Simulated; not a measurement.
The numbers below are computed, except where a source is named.
Q: These are the eigenvalues of the occupied orbitals of an atom or ion with whole-number occupations (hartree). Code: a radial shooting solver on a logarithmic mesh with Libxc functionals. Model: scalar-relativistic Kohn-Sham, PBE, spin-polarised, spherical densities, finite nucleus; Fermi nuclear charge, rms radius of each element as measured or else 0.836 A^(1/3) + 0.57 fm.

1s down: -6089.372
1s up: -6089.372
2s up: -1207.008
2s down: -1207.005
2p up: -940.8572
2p down: -940.8548
3s up: -318.1713
3s down: -318.1706
3p up: -246.5006
3p down: -246.4999
3d up: -197.6909
3d down: -197.6892
4s up: -87.75563
4s down: -87.75359
4p up: -64.49941
4p down: -64.49758
4d up: -45.89764
4d down: -45.89542
4f up: -27.83696
4f down: -27.83490
5s up: -21.25881
5s down: -21.25372
5p up: -13.66134
5p down: -13.65715
5d up: -7.09174
5d down: -7.08777
6s up: -3.32744
6s down: -3.30022
6p up: -1.49625
6p down: -1.44022
5f up: -1.08598
5f down: -1.07232
7s up: -0.27412
7s down: -0.20817
6d up: -0.16114

Which element is it, and in what charge state? The configuration may be excited. Open shells, if any, are filled with parallel spins first.

A: Z = 106, seaborgium, charge 0: Sg in [Rn] 5f14 6d4 7s2. The list shows which subshells hold electrons but not how many an open one holds; the 1s level, -6089.4 hartree, gives Z - s = 110.4 by -(Z - s)^2/2, which with screening and relativity narrows Z to a few neighbours, and the depths of the outer levels then fix element, charge and occupations together.

Cost: the run behind this took 0.48 s (wall time) on one thread (processor not recorded).
